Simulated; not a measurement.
```yaml
crystal:
  periodic: [false, false, false]
  atoms:
    - {symbol: C, position_ang: [-0.110377, -1.166043, 1.207648]}
    - {symbol: Se, position_ang: [1.350875, -0.667696, -0.601892]}
    - {symbol: Zr, position_ang: [-0.084328, 1.302681, -0.839948]}
    - {symbol: F, position_ang: [-1.836695, 0.650043, -1.399443]}
    - {symbol: F, position_ang: [0.729006, 2.117901, -2.164310]}
    - {symbol: F, position_ang: [-0.299700, 2.365356, 0.516462]}
    - {symbol: H, position_ang: [0.033438, -2.220575, 0.574243]}
    - {symbol: H, position_ang: [0.563812, -1.206239, 1.997023]}
    - {symbol: H, position_ang: [-0.552554, -0.550218, 0.997802]}
basis:
  gaussian: {orbitals: x2c-TZVPPall}
magnetization: {spin_polarized: true, initial_magnetization: 2}
hamiltonian: {xc: {name: HF}}
correlation: {method: mp2, frozen_orbitals: {C: 0}}
scf: {lower_state_search: off}
```

```sh
$ dft run in.yaml --threads 4 --pin off --events-out ev --progress --plain --max-ram 11315MiB
```

Output, abridged:

```
Functional definition: HF
Error: "frozen_orbitals" has no count for Se
```

In this input frozen orbitals are typed for one element alone, and the program wants a count for each. The input was rejected before any iteration.
